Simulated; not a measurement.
Reactions of `[OH][Y]([F])[Cl]`.

Gas-phase electronic energies from the program, PBE0-D4/def2-TZVP geometries. CBS: MP2 limit from def2 TZ/QZ plus the TZ coupled-cluster correction, frozen cores. This one scheme is used for every species. Functionals use def2-TZVPP. Elements past krypton have def2 core potentials. For Ge, Y outer-core shells are correlated without core-valence functions, which leaves a few kJ/mol of doubt a bond. Scalar relativity is left out up to krypton. Each species was taken in one conformer, which may not be the lowest.

| reaction | ωB97X-V (kJ/mol) | MP2/CBS(def2) (kJ/mol) | CCSD(T)/CBS(def2) (kJ/mol) |
| --- | --- | --- | --- |
| `[OH][Y]([F])[Cl]` + NH₃ → `[NH2][Y]([F])[Cl]` + H₂O | 78 | 76 | 74 |
| `[OH][Y]([F])[Cl]` + CH₄ → `[CH3][Y]([F])[Cl]` + H₂O | 212 | 211 | 205 |
| `[OH][Y]([F])[Cl]` + `[F][Ge]([SH])([Cl])[Cl]` → `[OH][Y]([F])[F]` + `[SH][Ge]([Cl])([Cl])[Cl]` | -1 | -8 | -2 |
| `[OH][Y]([F])[Cl]` + CH₄ → `[CH3][Y]([OH])[F]` + HCl | 268 | 270 | 265 |
| `[OH][Y]([F])[Cl]` + HCl → `[F][Y]([Cl])[Cl]` + H₂O | -47 | -51 | -52 |
| `[OH][Y]([F])[Cl]` + H₂O → `[OH][Y]([OH])[F]` + HCl | 61 | 63 | 63 |
| `[OH][Y]([F])[Cl]` + HCl → `[OH][Y]([Cl])[Cl]` + H–F | 3 | -9 | -6 |
| `[OH][Y]([F])[Cl]` + H₂O → `[OH][Y]([OH])[Cl]` + H–F | 56 | 48 | 51 |
| `[OH][Y]([F])[Cl]` + H–F → `[OH][Y]([F])[F]` + HCl | 1 | 11 | 9 |
| `[OH][Y]([F])[Cl]` + H–F → `[F][Y]([F])[Cl]` + H₂O | -53 | -46 | -49 |

Largest T1 diagnostic: 0.015, for `[OH][Y]([F])[F]`.

Wall-clock times of runs on species here (2 to 8 atoms): PBE0-D4/def2-TZVPP single point (17 runs), 0.15 to 6 s each; PBE0-D4/def2-TZVP vibrational analysis (17 runs), 0.8 s to 2.2 min each. They ran on 2 to 4 threads of various AMD EPYC and Arm Neoverse processors (where recorded). Some hosts were shared, so the times are rough. The program was a development build.
